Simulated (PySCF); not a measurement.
**At⁺: excitation energy**

At⁺ [Xe] 4f14 5d10 6s2 6p4 (3P) → At⁺ [Xe] 4f14 5d10 6s1 6p5 (3P), as a difference of total energies. Calculation: PySCF 2.14, in x2c-TZVPPall; scalar relativity by spin-free X2C-1e. Correlated levels: valence: [Xe] 4f14 5d10 frozen; valence and next inner shell: [Kr] 4d10 4f14 frozen. The calculations carry no spin-orbit coupling.

```json
{"method": "UHF", "excitation energy (eV)": "14.246"}
{"method": "LDA", "excitation energy (eV)": "13.412"}
{"method": "PBE", "excitation energy (eV)": "13.317"}
{"method": "PBE0", "excitation energy (eV)": "13.585"}
{"method": "r2SCAN", "excitation energy (eV)": "13.518"}
{"method": "B97-3", "excitation energy (eV)": "13.541"}
{"method": "CAM-B3LYP", "excitation energy (eV)": "13.738"}
{"method": "wB97X-V", "excitation energy (eV)": "13.748"}
{"method": "ROHF", "excitation energy (eV)": "14.285"}
{"method": "MP2 (valence)", "excitation energy (eV)": "13.369"}
{"method": "SCS-MP2 (valence)", "excitation energy (eV)": "13.237"}
{"method": "MP2 (valence and next inner shell)", "excitation energy (eV)": "13.303"}
{"method": "SCS-MP2 (valence and next inner shell)", "excitation energy (eV)": "13.163"}
```

How much does correlation contribute at MP2 (valence and next inner shell)?

13.303 − (14.246) = -0.943 eV, measured against UHF.

Spin-orbit coupling is strong in these open shells (close to jj coupling). The scalar numbers leave it out and a first-order estimate fails, so it can dominate the gap to the real levels.
